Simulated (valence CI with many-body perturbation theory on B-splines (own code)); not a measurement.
**Cm45+: calculated level list**

Method: valence CI with perturbative core correlation (CI+MBPT): five valence electrons over a frozen Dirac-Fock core [Kr] 4d10, radial functions for each j: 7 s, 7 p, 7 d, 7 f, 4 g, 2 h, with the one-electron correlation potential Σ1 (screened to all orders), the two-electron term Σ2, the three-electron term Σ3, Breit, model QED; selected single and double excitations, second order for the rest, scaled by the run's own slope (own B-spline code, finite nucleus).

The last digits are not significant, and no measured levels were compared; by estimate large intervals hold to a few tenths of a per cent, small ones and those within an open d or f shell to about a per cent. Among the levels kept, up to 930 cm⁻¹ of a level comes from second order outside the variational space, and about a tenth of that is noise between levels of different J, which matters for small intervals. Only levels of the ground parity were solved; by the run's estimate the other parity begins above the list, which can be wrong where configurations are misplaced.

Levels 46 to 90 of 194, with energies above the lowest level, (4f5/2^5) J=5/2. "Leading %" is the weight of the configuration and term that name the level; weights of strongly mixed levels are sums over their largest components and can fall short. In the jj column 3d3/2^4 stands for four electrons in 3d with j = 3/2. Lifetimes count E1, E2, E3, M1 and M2 decay at the calculated energies, and are blank where another channel may lead or the interval is too uncertain; long ones can be off by a factor of two.

| No. | Configuration | Term | J | E (cm⁻¹) | Leading % | g | Second component | Lifetime | Leading jj |
| --- | --- | --- | --- | --- | --- | --- | --- | --- | --- |
| 46 | 4f5 | 4F° | 9/2 | 364960 | 25 | 1.040 | 21 % 4f5 2G° | 66.7 μs | 4f5/2^3 4f7/2^2 (83 %) |
| 47 | 4f5 | 2H° | 11/2 | 365460 | 30 | 1.061 | 24 % 4f5 4H° | 30.3 μs | 4f5/2^3 4f7/2^2 (87 %) |
| 48 | 4f5 | 2D° | 5/2 | 368580 | 35 | 1.198 | 31 % 4f5 4F° | 51.9 μs | 4f5/2^3 4f7/2^2 (94 %) |
| 49 | 4f5 | 4G° | 7/2 | 369590 | 31 | 1.115 | 21 % 4f5 2F° | 18.6 μs | 4f5/2^3 4f7/2^2 (81 %) |
| 50 | 4f5 | 2I° | 13/2 | 373390 | 31 | 1.048 | 22 % 4f5 4H° | 36.2 μs | 4f5/2^3 4f7/2^2 (91 %) |
| 51 | 4f5 | 4D° | 3/2 | 393290 | 36 | 1.130 | 20 % 4f5 4F° | 8.57 μs | 4f5/2^3 4f7/2^2 (71 %) |
| 52 | 4f5 | 4P° | 1/2 | 394630 | 54 | 1.511 | 32 % 4f5 4D° | 11.6 μs | 4f5/2^3 4f7/2^2 (92 %) |
| 53 | 4f5 | 6H° | 13/2 | 394930 | 34 | 1.094 | 14 % 4f5 4L° | 11.2 μs | 4f5/2^2 4f7/2^3 (57 %) |
| 54 | 4f5 | 4G° | 9/2 | 398690 | 23 | 1.030 | 21 % 4f5 2H° | 11.3 μs | 4f5/2^3 4f7/2^2 (74 %) |
| 55 | 4f5 | 4I° | 11/2 | 399470 | 29 | 1.065 | 20 % 4f5 6H° |  | 4f5/2^2 4f7/2^3 (73 %) |
| 56 | 4f5 | 6H° | 15/2 | 400560 | 36 | 1.092 | 22 % 4f5 4M° | 9.39 μs | 4f5/2^2 4f7/2^3 (86 %) |
| 57 | 4f5 | 6P° | 7/2 | 404330 | 32 | 1.203 | 19 % 4f5 2G° | 22.3 μs | 4f5/2^3 4f7/2^2 (60 %) |
| 58 | 4f5 | 4K° | 17/2 | 414600 | 54 | 1.088 | 21 % 4f5 4M° | 24.2 μs | 4f5/2^2 4f7/2^3 (60 %) |
| 59 | 4f5 | 4G° | 5/2 | 419340 | 37 | 0.877 | 32 % 4f5 4F° | 6.49 μs | 4f5/2^2 4f7/2^3 (90 %) |
| 60 | 4f5 | 4H° | 7/2 | 422560 | 32 | 1.023 | 20 % 4f5 6F° | 6.27 μs | 4f5/2^2 4f7/2^3 (81 %) |
| 61 | 4f5 | 2K° | 13/2 | 425110 | 22 | 1.053 | 20 % 4f5 4I° | 13.6 μs | 4f5/2^3 4f7/2^2 (61 %) |
| 62 | 4f5 | 4H° | 11/2 | 426590 | 19 | 1.085 | 17 % 4f5 2H° |  | 4f5/2^3 4f7/2^2 (58 %) |
| 63 | 4f5 | 2G° | 9/2 | 426770 | 32 | 1.075 | 19 % 4f5 4H° | 12.1 μs | 4f5/2^2 4f7/2^3 (62 %) |
| 64 | 4f5 | 4M° | 19/2 | 431620 | 59 | 1.040 | 27 % 4f5 2M° | 15.7 μs | 4f5/2^2 4f7/2^3 (96 %) |
| 65 | 4f5 | 4K° | 15/2 | 433030 | 47 | 1.063 | 20 % 4f5 4L° | 17.8 μs | 4f5/2^2 4f7/2^3 (79 %) |
| 66 | 4f5 | 2H° | 9/2 | 435860 | 24 | 1.068 | 23 % 4f5 4G° | 13.8 μs | 4f5/2^2 4f7/2^3 (52 %) |
| 67 | 4f5 | 4K° | 17/2 | 437750 | 33 | 1.059 | 20 % 4f5 2M° | 19.8 μs | 4f5/2^2 4f7/2^3 (54 %) |
| 68 | 4f5 | 4D° | 3/2 | 440560 | 32 | 1.104 | 15 % 4f5 6F° | 7.76 μs | 4f5/2^2 4f7/2^3 (72 %) |
| 69 | 4f5 | 4I° | 9/2 | 442860 | 27 | 1.045 | 25 % 4f5 4G° | 9.70 μs | 4f5/2^2 4f7/2^3 (72 %) |
| 70 | 4f5 | 4M° | 21/2 | 444180 | 52 | 1.046 | 48 % 4f5 2O° | 20.0 μs | 4f5/2^2 4f7/2^3 (94 %) |
| 71 | 4f5 | 4P° | 1/2 | 444900 | 64 | 1.665 | 23 % 4f5 4D° | 8.59 μs | 4f5/2^2 4f7/2^3 (90 %) |
| 72 | 4f5 | 4L° | 19/2 | 445780 | 52 | 1.065 | 36 % 4f5 2N° | 16.4 μs | 4f5/2^2 4f7/2^3 (98 %) |
| 73 | 4f5 | 4D° | 7/2 | 445940 | 33 | 1.175 | 22 % 4f5 4F° | 18.4 μs | 4f5/2^2 4f7/2^3 (53 %) |
| 74 | 4f5 | 4D° | 5/2 | 448090 | 27 | 1.121 | 18 % 4f5 4G° | 17.7 μs | 4f5/2^3 4f7/2^2 (50 %) |
| 75 | 4f5 | 4H° | 11/2 | 453330 | 26 | 1.103 | 23 % 4f5 4G° |  | 4f5/2^2 4f7/2^3 (64 %) |
| 76 | 4f5 | 4F° | 5/2 | 454360 | 22 | 1.175 | 20 % 4f5 4D° | 11.8 μs | 4f5/2^2 4f7/2^3 (51 %) |
| 77 | 4f5 | 4K° | 15/2 | 455690 | 37 | 1.071 | 22 % 4f5 4I° | 34.9 μs | 4f5/2^3 4f7/2^2 (54 %) |
| 78 | 4f5 | 2I° | 13/2 | 458580 | 32 | 1.074 | 25 % 4f5 4H° | 66.3 μs | 4f5/2^3 4f7/2^2 (75 %) |
| 79 | 4f5 | 2M° | 17/2 | 459410 | 40 | 1.013 | 40 % 4f5 2L° | 28.3 μs | 4f5/2^2 4f7/2^3 (88 %) |
| 80 | 4f5 | 2K° | 13/2 | 460890 | 39 | 1.065 | 37 % 4f5 4H° | 12.5 μs | 4f5/2^2 4f7/2^3 (87 %) |
| 81 | 4f5 | 4G° | 11/2 | 462250 | 25 | 1.107 | 16 % 4f5 2H° |  | 4f5/2^3 4f7/2^2 (50 %) |
| 82 | 4f5 | 4H° | 9/2 | 463060 | 26 | 1.111 | 23 % 4f5 4F° | 32.9 μs | 4f5/2^3 4f7/2^2 (86 %) |
| 83 | 4f5 | 4F° | 3/2 | 466240 | 21 | 1.322 | 20 % 4f5 6P° | 13.7 μs | 4f5/2^2 4f7/2^3 (53 %) |
| 84 | 4f5 | 4F° | 7/2 | 467100 | 34 | 0.969 | 33 % 4f5 4H° | 8.43 μs | 4f5/2^2 4f7/2^3 (82 %) |
| 85 | 4f5 | 2H° | 11/2 | 467180 | 23 | 1.061 | 22 % 4f5 2I° |  | 4f5/2^2 4f7/2^3 (60 %) |
| 86 | 4f5 | 4G° | 5/2 | 467290 | 24 | 1.056 | 19 % 4f5 4D° | 7.42 μs | 4f5/2^2 4f7/2^3 (74 %) |
| 87 | 4f5 | 2H° | 11/2 | 474170 | 38 | 1.043 | 19 % 4f5 4I° |  | 4f5/2^2 4f7/2^3 (86 %) |
| 88 | 4f5 | 2O° | 23/2 | 477010 | 100 | 1.037 |  | 56.5 μs | 4f5/2^2 4f7/2^3 (100 %) |
| 89 | 4f5 | 2G° | 7/2 | 478860 | 40 | 1.043 | 22 % 4f5 4D° | 17.9 μs | 4f5/2^2 4f7/2^3 (66 %) |
| 90 | 4f5 | 2L° | 15/2 | 479080 | 40 | 1.048 | 33 % 4f5 4I° | 12.5 μs | 4f5/2^2 4f7/2^3 (90 %) |

Where two levels of one J and parity lie close, their mixing, g and order are uncertain.

The calculation behind this took 4.5 min (wall time) on one thread of Intel Xeon at 2.3 GHz. The host was shared with other jobs, which can slow a run.
